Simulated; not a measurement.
Trial structure: S3Zn3, start arrangement: pentagonal pyramid, atoms in the order Zn-S-Zn-S-Zn-S.

```xyz
6

Zn     1.9660     0.0000    -0.2042
S      0.6075     1.8698    -0.2042
Zn    -1.5905     1.1556    -0.2042
S     -1.5905    -1.1556    -0.2042
Zn     0.6075    -1.8698    -0.2042
S      0.0000     0.0000     1.0208
```
Charge 0, spin multiplicity 1.

### Question
Does this structure survive relaxation with PBE0-D3(BJ)/def2-TZVP, restricted as run, and what comes out?

### Answer
After 24 energy evaluations the energy has fallen by 101.3 kcal/mol and the atoms rearrange to a network that is three-dimensional, 7 bonds (3 S with 2 neighbours, 1 Zn with 2 neighbours, 2 Zn with 3 neighbours). Against the start: No longer counted as bonds: Zn1–S6 (2.32 → 4.07 Å), S2–S6 (2.32 → 4.33 Å), Zn3–S4 (2.31 → 3.39 Å), Zn5–S6 (2.32 → 3.08 Å). Newly counted as bonds: Zn1–Zn3 (3.74 → 2.74 Å). The end point (C1): minimum.

Final geometry:
Bonds (Å): Zn1–S2 2.208, Zn1–Zn3 2.737, Zn1–Zn5 2.390, S2–Zn3 2.183, Zn3–S6 2.197, S4–Zn5 2.220, S4–S6 2.106; angles (°): S2–Zn1–Zn3 51.0, S2–Zn1–Zn5 126.9, Zn3–Zn1–Zn5 77.1, Zn1–S2–Zn3 77.1, Zn1–Zn3–S2 51.8, Zn1–Zn3–S6 110.9, S2–Zn3–S6 161.9, Zn5–S4–S6 90.7, Zn1–Zn5–S4 129.3, Zn3–S6–S4 103.8.

Another start of this set ends 53.1 kcal/mol lower at this level (planar, 9 bonds (3 S with 2 neighbours, 3 Zn with 4 neighbours); D3h). The multiplicity was held at 1; other spin states were not compared, and one may lie lower. Bonds are judged by distance (1.2 times the sum of covalent radii, 1.32 for bridging hydrogen, 1.5 where pieces are held stiffly; atoms across a flat four-ring of two O, N, S or halogen bridges, and doubly bridged s-block atoms, are not joined).
